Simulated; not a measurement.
Born–Oppenheimer molecular dynamics of F$_{3}$H$_{4}$NSSi (10 atoms, charge 0, multiplicity 1). It starts from a rough guess of a transition structure, not a stationary point.

These are results of an electronic-structure code, UKS CAM-B3LYP-D4/STO-3G, not measurements.

```json
{"ensemble": "NVE (velocity Verlet)", "time step": "0.5 fs", "steps asked": "150", "starting velocities drawn for": "1000 K", "seed": "151448"}
```

Frames 2.5 fs apart, positions in Å, forces in eV/Å.

Velocities at 15 fs (Å/ps):

```
Si -0.12 6.66 8.89
S 2.22 -1.63 -5.85
F 1.50 -1.67 -0.21
F -1.19 -1.96 3.29
F -0.43 -3.42 -10.31
H -47.86 1.10 -43.52
N -0.68 3.23 4.43
H 2.47 -18.65 17.35
H -37.29 -11.76 36.39
H 26.77 -16.44 2.71
```

```xyz
10
Properties=species:S:1:pos:R:3:forces:R:3 time_fs=15 energy_less_start_eV=0.171 T=834
Si -0.114 -0.904 -0.024 0.20 -2.29 -0.10
S 0.786 0.336 1.871 1.05 -0.73 -3.56
F 0.872 -1.169 -1.356 -0.68 1.45 0.60
F 0.326 -2.377 0.580 -0.10 0.16 0.73
F -1.648 -1.464 -0.463 1.09 1.26 0.57
H 0.157 1.370 0.208 -1.99 -0.66 -0.99
N -0.645 1.022 -0.576 2.07 1.81 2.10
H 2.095 0.223 1.291 -2.00 0.12 1.05
H -0.343 1.483 -1.514 -1.25 -0.56 1.17
H -1.579 1.424 -0.151 1.61 -0.56 -1.57
10
Properties=species:S:1:pos:R:3:forces:R:3 time_fs=17.5 energy_less_start_eV=0.157 T=846
Si -0.114 -0.890 -0.002 0.64 -3.26 -0.42
S 0.792 0.331 1.853 -0.81 -0.78 -2.28
F 0.875 -1.171 -1.356 -0.95 1.57 1.00
F 0.322 -2.381 0.589 -0.22 0.44 0.60
F -1.647 -1.470 -0.487 1.40 1.51 0.76
H 0.013 1.368 0.094 3.02 1.62 2.85
N -0.644 1.032 -0.560 -0.40 -2.94 0.19
H 2.051 0.180 1.360 -0.24 -0.03 0.15
H -0.457 1.455 -1.431 0.30 1.23 -3.23
H -1.498 1.376 -0.177 -2.73 0.64 0.38
10
Properties=species:S:1:pos:R:3:forces:R:3 time_fs=20 energy_less_start_eV=-0.090 T=1078
Si -0.112 -0.883 0.019 0.74 -3.45 -1.18
S 0.797 0.325 1.831 -3.56 -0.14 -0.96
F 0.874 -1.168 -1.352 -1.06 1.58 1.30
F 0.318 -2.384 0.600 -0.28 0.56 0.58
F -1.641 -1.472 -0.510 1.56 1.61 0.96
H 0.013 1.449 0.120 1.59 1.01 1.23
N -0.643 1.032 -0.544 -0.46 -0.37 -1.42
H 2.001 0.133 1.436 2.51 -0.51 -0.86
H -0.565 1.479 -1.492 0.35 -0.29 -0.01
H -1.549 1.356 -0.191 -1.39 0.00 0.36
10
Properties=species:S:1:pos:R:3:forces:R:3 time_fs=22.5 energy_less_start_eV=0.204 T=803
Si -0.109 -0.883 0.038 0.59 -3.14 -2.03
S 0.796 0.319 1.807 -1.14 -0.06 -1.33
F 0.870 -1.159 -1.344 -1.03 1.50 1.45
F 0.314 -2.386 0.614 -0.26 0.51 0.64
F -1.631 -1.468 -0.529 1.57 1.58 1.11
H 0.109 1.584 0.224 -2.14 -1.79 -1.96
N -0.645 1.030 -0.534 -0.88 3.70 0.41
H 2.070 0.060 1.471 0.20 -0.16 -0.19
H -0.650 1.491 -1.564 0.57 -1.26 2.45
H -1.673 1.336 -0.187 2.52 -0.88 -0.55
10
Properties=species:S:1:pos:R:3:forces:R:3 time_fs=25 energy_less_start_eV=0.051 T=949
Si -0.105 -0.890 0.052 0.58 -2.67 -2.31
S 0.792 0.312 1.780 1.35 -0.50 -1.39
F 0.863 -1.147 -1.332 -0.88 1.38 1.36
F 0.308 -2.385 0.629 -0.22 0.26 0.67
F -1.616 -1.460 -0.545 1.42 1.51 1.17
H 0.092 1.624 0.222 -2.28 -1.96 -2.11
N -0.650 1.042 -0.521 -0.29 2.17 1.79
H 2.153 -0.022 1.493 -2.18 0.40 0.29
H -0.700 1.437 -1.510 0.91 -0.23 0.38
H -1.671 1.270 -0.208 1.59 -0.36 0.14
10
Properties=species:S:1:pos:R:3:forces:R:3 time_fs=27.5 energy_less_start_eV=-0.230 T=1217
Si -0.100 -0.903 0.061 0.72 -2.20 -1.95
S 0.791 0.304 1.752 0.88 -0.59 -0.76
F 0.854 -1.129 -1.315 -0.61 1.25 1.02
F 0.302 -2.384 0.646 -0.16 -0.12 0.69
F -1.597 -1.447 -0.557 1.11 1.42 1.12
H -0.043 1.563 0.110 1.71 1.59 1.48
N -0.656 1.062 -0.502 -0.05 -2.99 -0.46
H 2.121 -0.084 1.529 -1.58 0.25 0.10
H -0.698 1.372 -1.445 0.88 0.96 -2.81
H -1.596 1.185 -0.215 -2.91 0.43 1.56
10
Properties=species:S:1:pos:R:3:forces:R:3 time_fs=30 energy_less_start_eV=-0.459 T=1435
Si -0.093 -0.921 0.067 0.57 -1.24 -1.55
S 0.791 0.296 1.721 -2.13 0.46 0.02
F 0.842 -1.108 -1.295 -0.15 1.03 0.49
F 0.295 -2.384 0.665 -0.05 -0.56 0.75
F -1.574 -1.429 -0.566 0.67 1.19 1.03
H -0.078 1.597 0.088 2.51 2.47 2.39
N -0.665 1.070 -0.487 -2.93 -3.10 -3.48
H 2.007 -0.135 1.570 1.63 -0.80 -0.31
H -0.647 1.351 -1.504 0.07 0.05 0.69
H -1.647 1.120 -0.148 -0.20 0.50 -0.04
10
Properties=species:S:1:pos:R:3:forces:R:3 time_fs=32.5 energy_less_start_eV=-0.190 T=1185
Si -0.084 -0.941 0.069 0.19 -0.08 -1.04
S 0.787 0.288 1.691 -1.85 0.67 0.24
F 0.830 -1.084 -1.274 0.47 0.77 -0.23
F 0.288 -2.385 0.687 0.06 -0.95 0.81
F -1.549 -1.408 -0.571 0.08 0.85 0.88
H 0.013 1.751 0.186 -2.58 -2.55 -2.23
N -0.685 1.067 -0.484 0.72 1.41 1.39
H 1.975 -0.230 1.595 1.65 -0.85 -0.15
H -0.592 1.337 -1.538 -0.86 -0.09 1.87
H -1.719 1.087 -0.080 2.12 0.82 -1.56
10
Properties=species:S:1:pos:R:3:forces:R:3 time_fs=35 energy_less_start_eV=-0.391 T=1376
Si -0.076 -0.961 0.068 -0.01 0.56 -0.01
S 0.780 0.281 1.661 1.48 -0.88 0.27
F 0.819 -1.057 -1.253 1.14 0.56 -1.09
F 0.281 -2.389 0.712 0.12 -1.22 0.75
F -1.523 -1.384 -0.573 -0.59 0.51 0.65
H -0.027 1.775 0.171 -2.44 -2.67 -2.17
N -0.702 1.068 -0.476 2.44 1.36 2.69
H 2.025 -0.366 1.612 -1.44 0.67 0.15
H -0.583 1.322 -1.477 -0.81 0.36 -0.33
H -1.684 1.101 -0.095 0.11 0.75 -0.91
10
Properties=species:S:1:pos:R:3:forces:R:3 time_fs=37.5 energy_less_start_eV=-0.303 T=1290
Si -0.067 -0.980 0.068 -0.09 0.74 1.12
S 0.776 0.273 1.631 2.18 -1.40 0.43
F 0.812 -1.028 -1.236 1.73 0.39 -1.86
F 0.275 -2.397 0.738 0.13 -1.29 0.58
F -1.500 -1.358 -0.574 -1.26 0.18 0.39
H -0.184 1.670 0.053 3.67 3.86 3.50
N -0.710 1.073 -0.459 -1.42 -4.43 -3.07
H 2.002 -0.469 1.636 -1.99 1.15 0.18
H -0.620 1.325 -1.432 -0.20 0.38 -1.70
H -1.653 1.158 -0.160 -2.77 0.42 0.44
10
Properties=species:S:1:pos:R:3:forces:R:3 time_fs=40 energy_less_start_eV=-0.768 T=1729
Si -0.059 -0.998 0.070 -0.16 0.92 1.73
S 0.775 0.262 1.603 0.28 -0.11 0.60
F 0.810 -0.998 -1.225 2.12 0.23 -2.31
F 0.269 -2.409 0.767 0.11 -1.15 0.35
F -1.480 -1.331 -0.573 -1.84 -0.19 0.17
H -0.177 1.741 0.092 0.69 0.81 0.51
N -0.722 1.063 -0.452 -2.27 -0.28 -1.72
H 1.874 -0.510 1.671 0.15 -0.05 0.31
H -0.670 1.349 -1.469 0.20 -0.06 0.39
H -1.746 1.240 -0.209 0.72 -0.10 -0.03
10
Properties=species:S:1:pos:R:3:forces:R:3 time_fs=42.5 energy_less_start_eV=-0.046 T=1048
Si -0.051 -1.014 0.076 0.02 0.74 1.73
S 0.775 0.252 1.575 -1.49 1.58 0.55
F 0.816 -0.967 -1.221 2.11 0.08 -2.24
F 0.263 -2.425 0.797 0.06 -0.86 0.07
F -1.466 -1.306 -0.572 -2.20 -0.47 0.03
H -0.107 1.881 0.184 -2.65 -3.33 -2.84
N -0.746 1.050 -0.453 -0.57 4.65 0.82
H 1.756 -0.559 1.727 2.11 -1.58 0.70
H -0.708 1.371 -1.491 0.52 -0.25 1.09
H -1.810 1.316 -0.257 2.09 -0.56 0.09
```

Of the whole run (75 fs, mean temperature of the second half 1251 K): The conserved energy stayed within 1.6 meV per atom of its start (net change -0.9 meV per atom), so the integration is sound. A run of 0.075 ps of so small a system gives no equilibrium averages. The orbitals were unrestricted but ended closed-shell. Limits of this set-up: minimal basis.

Run time: 13 min on 1 thread of Arm Neoverse V1, with other jobs on the host, peak memory 0.19 GiB.
